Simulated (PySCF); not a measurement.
The PySCF input:
```python
from pyscf import gto, scf, dft

mol = gto.Mole()
mol.atom = '''
    C     2.22003131   -0.07797162    0.44942758
    C     1.63481759    0.09787413   -0.76183178
    C     0.22889463    0.09082685   -0.64938130
    S    -1.09106418    0.25587010   -1.75177317
    C    -2.22003131    0.07797162   -0.44942758
    C    -1.63481759   -0.09787413    0.76183178
    C    -0.22889463   -0.09082685    0.64938130
    S     1.09106418   -0.25587010    1.75177317
    H     3.26754805   -0.11651960    0.67385468
    H     2.17150947    0.22543816   -1.68349378
    H    -3.26754805    0.11651960   -0.67385468
    H    -2.17150947   -0.22543816    1.68349378
'''
mol.basis = 'sto-3g'
mol.verbose = 4
mol.build()

mf = dft.RKS(mol)
mf.xc = 'x3lyp'
mf.kernel()
```

Predict the HOMO-LUMO gap from X3LYP/STO-3G run with PySCF.

5.97 eV

Estimate the number of basis functions that X3LYP/STO-3G returns for this input.

52

Give the HOMO energy at the level X3LYP/STO-3G.

-3.60 eV

What is the computed nuclear repulsion energy (X3LYP/STO-3G)?

478.0358 Eh

What is the computed dipole moment (X3LYP/STO-3G)?

0.00 D
